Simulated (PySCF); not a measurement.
[RuCp(CO)2(AsH3)]+, C7H8AsO2Ru (charge +1 and singlet state).
SMILES: `[O+]#[C-]->[Ru+2]1234(<-[AsH3])(<-[C-]#[O+])<-[cH]5[cH]->1[cH]->2[cH-]->3[cH]->45`

The closed-shell ground state was solved at several levels (PySCF, density fitting, gas phase). Isolated species at its PBE0-D3(BJ)/def2-SVP geometry, gas phase. Atoms past krypton carry effective core potentials; spin–orbit coupling is left out.

```tsv
level	basis functions	total energy (Eh)	HOMO (eV)	LUMO (eV)	gap (eV)
CAM-B3LYP/def2-SVPD	322	-2751.9261	-12.91	-4.54	8.37
wB97X-D/pcSseg-1 (def2-TZVP on Ru)	274	-2752.3197	-13.46	-3.90	9.56
```

Question: What might PBE0/pcSseg-1 (def2-TZVP on Ru) (274 basis functions) give for the same quantities?

Answer: Total energy -2751.6257 Eh, HOMO -11.71 eV, LUMO -5.66 eV, gap 6.05 eV.

Question: Over all these levels, which gives the widest orbital gap and which the narrowest?

Answer: wB97X-D/pcSseg-1 (def2-TZVP on Ru) (range-separated hybrid) has the widest, 9.56 eV, and PBE0/pcSseg-1 (def2-TZVP on Ru) (global hybrid, 25 % exact exchange) the narrowest, 6.05 eV. The two share the basis. From the narrowest to the widest the HOMO moves by -1.75 eV and the LUMO by +1.76 eV.

wB97X-D is run here without its empirical dispersion term; that term would change no orbital, density or response property at a fixed geometry.

Wall times with 19 atoms in the input: PBE0/pcSseg-1 Ru:def2-TZVP NMR shielding, 5.4 min; wB97X-D/pcSseg-1 Ru:def2-TZVP NMR shielding, 5.4 min; TDDFT CAM-B3LYP/def2-SVPD, 9 min. They ran on one thread of Intel Xeon at 2.5 GHz. This isn't a like-for-like benchmark. The hosts were shared, so the times are rough.
